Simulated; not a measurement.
Sn I, 50 electrons, occupied as [Kr] 4d10 5s2 5p2.

All-electron calculation, scalar-relativistic Kohn-Sham, exchange-only LDA, spin-polarised, spherical densities, finite nucleus; open shells are filled with parallel spins first (spin-orbit coupling, left out, can overturn this in heavy ions); Fermi nuclear charge, rms radius 4.6519 fm. Program: a radial shooting solver on a logarithmic mesh with Libxc functionals.

Energy parts (hartree):
| part | energy |
|---|---|
| total | -6166.96914 |
| kinetic | 6440.34701 |
| electron-nucleus | -14926.05716 |
| Hartree | 2473.31842 |
| exchange | -154.57741 |

Orbitals (lengths in bohr, moments of r in powers of bohr; r(90%) holds 90 % of the orbital's charge):
| orbital | occ. | eigenvalue (hartree) | <r> | r(90%) |
|---|---|---|---|---|
| 1s up | 1 | -1064.830 | 0.02908 | 0.0522 |
| 1s down | 1 | -1064.829 | 0.02908 | 0.0522 |
| 2s up | 1 | -160.7219 | 0.1256 | 0.194 |
| 2s down | 1 | -160.7217 | 0.1256 | 0.194 |
| 2p up | 3 | -144.3663 | 0.1096 | 0.178 |
| 2p down | 3 | -144.3657 | 0.1096 | 0.178 |
| 3s up | 1 | -30.94243 | 0.3400 | 0.500 |
| 3s down | 1 | -30.94156 | 0.3400 | 0.500 |
| 3p up | 3 | -25.59663 | 0.3382 | 0.508 |
| 3p down | 3 | -25.59567 | 0.3382 | 0.508 |
| 3d up | 5 | -17.33891 | 0.3149 | 0.496 |
| 3d down | 5 | -17.33810 | 0.3149 | 0.496 |
| 4s up | 1 | -4.85379 | 0.8187 | 1.19 |
| 4s down | 1 | -4.85201 | 0.8185 | 1.19 |
| 4p up | 3 | -3.23463 | 0.8867 | 1.31 |
| 4p down | 3 | -3.23226 | 0.8860 | 1.30 |
| 4d up | 5 | -0.90015 | 1.108 | 1.73 |
| 4d down | 5 | -0.89256 | 1.099 | 1.71 |
| 5s up | 1 | -0.37748 | 2.418 | 3.60 |
| 5s down | 1 | -0.32286 | 2.370 | 3.53 |
| 5p up | 2 | -0.13052 | 3.286 | 5.07 |
| 5p down | 0 | -0.06635 | 3.361 | 5.32 |
| 6s up | 0 | -0.01213 | 8.856 | 13.8 |

The highest occupied level is 5p up at -3.552 eV. For comparison, the ionisation energy in NIST's Atomic Spectra Database is 7.344 eV (measured). In exact Kohn-Sham theory the highest level is minus the ionisation energy, but local and semilocal functionals leave it too shallow, through self-interaction and a potential that decays too fast; potentials with the right tail come closer. The density falls to 0.001 e/bohr^3 at r = 4.76 bohr.

Timing: the run behind this took 0.17 s (wall time) on one thread (processor not recorded).
